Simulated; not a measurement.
Question: Coherent X-ray form factor from a spherical all-electron density. All-electron calculation, scalar-relativistic Kohn-Sham, PBE, spin-polarised, spherical densities, point nucleus. Program: a radial shooting solver on a logarithmic mesh with Libxc functionals.

sin(theta)/lambda (1/angstrom)  f0 (electrons)
0.05                                    99.154
0.1                                     96.741
0.15                                    93.090
0.2                                     88.636
0.25                                    83.812
0.3                                     78.964
0.4                                     70.023
0.5                                     62.552
0.6                                     56.449
0.8                                     47.177
1                                       40.459
1.25                                    34.184
1.5                                     29.185
2                                       21.381

The species is in the configuration that NIST lists as its ground one. Which atom or ion scatters so?

Answer: The lawrencium ion Lr3+, [Rn] 5f14. Extrapolating in s^2 from the first two rows gives f0(0) = 100.0, near the electron count 100; among species with that count, the fall with angle is slower the higher Z, and the table is that of Z = 103; from so few rows the species is fixed only to a neighbour or two.

Run time: the calculation behind this took 0.51 s of wall time on one thread (processor not recorded).
